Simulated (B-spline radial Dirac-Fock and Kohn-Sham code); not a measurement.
## Energy-loss ionisation edge N1 (4s) of Yb

System: the free ytterbium atom, [Xe] 4f14 6s2. These are calculated numbers from a radial finite-basis atomic code; the model is the first Born approximation with generalised oscillator strengths from a Dirac-Hartree-Slater potential (longitudinal and transverse terms; continuum final states only, so no white lines or fine structure). The edge is taken at 480.5 eV (tabulated value).

Edge shape dσ/dE in barn per eV:

```
E − edge (eV)  60 kV, 50 mrad  100 kV, 5 mrad  200 kV, 20 mrad
            1            9.34            2.00             4.27
            3            9.16            1.99             4.21
            6            8.97            1.95             4.13
           10            8.78            1.91             4.04
           15            8.61            1.85             3.95
           20            8.45            1.80             3.87
           30            8.14            1.71             3.74
           40            7.84            1.64             3.63
           50            7.54            1.57             3.51
           65            7.10            1.45             3.32
           80            6.72            1.34             3.14
          100            6.29            1.21             2.94
          125            5.83            1.07             2.71
          150            5.42           0.946             2.50
          200            4.70           0.748             2.14
          250            4.06           0.596             1.84
          300            3.50           0.477             1.57
```

For the first setting the maximum lies 1 eV above the edge. The intensity 300 eV above the edge is 38 % of the maximum.
